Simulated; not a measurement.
Reactions of CH$_{9}$GePSi (`C[SiH2][GeH2][PH2]`).

Program: an electronic-structure code. Geometries: PBE0-D4/def2-TZVP. ΔE: electronic, gas phase. CCSD(T)/CBS is the MP2 limit (def2-TZVPP, def2-QZVPP) plus CCSD(T) − MP2 in def2-TZVPP, frozen cores. This one scheme is used for every species. DFT in def2-TZVPP. For Ga, Ge outer-core shells are correlated without core-valence functions, which leaves a few kJ/mol of doubt a bond. Scalar relativity is left out up to krypton. One conformer a species, not always the lowest.

| reaction | HF/CBS(def2) (kcal/mol) | MP2/CBS(def2) (kcal/mol) | r2SCAN-D4 (kcal/mol) |
| --- | --- | --- | --- |
| `C[SiH2][GeH2][PH2]` + `O[SiH2]F` → `F[SiH2]OP` + `C[SiH2][GeH3]` | 3.8 | 11.6 | 11.1 |
| `C[SiH2][GeH2][PH2]` + `OB(F)F` → `FB(F)OP` + `C[SiH2][GeH3]` | 7.3 | 15.1 | 14.1 |
| `C[SiH2][GeH2][PH2]` + `[PH2][GaH2]` → `P[PH][GaH2]` + `C[SiH2][GeH3]` | 10.6 | 4.4 | 4.6 |
| `C[SiH2][GeH2][PH2]` + `N=C=O` → `O=C=NP` + `C[SiH2][GeH3]` | 3.6 | 9.7 | 10.0 |
| `C[SiH2][GeH2][PH2]` + `PBS` → `PBSP` + `C[SiH2][GeH3]` | 4.9 | 5.6 | 5.9 |

(1) Give the CCSD(T)/CBS values in the same order. (An estimate is asked.)

Largest T1 diagnostic: 0.018, for `N=C=O`.

Results:

(1) Computed: 10.5, 13.8, 5.3, 9.7, 5.9 kcal/mol.

Wall times of runs on species here (4 to 13 atoms): PBE0-D4/def2-TZVPP single point (12 runs), 0.75 to 17 s each; PBE0-D4/def2-TZVP vibrational analysis (11 runs), 16 s to 3.3 min each. They ran on 2 to 4 threads of various AMD EPYC, Arm Neoverse and Intel Xeon processors (where recorded). Some hosts were shared, and the program was a development build.
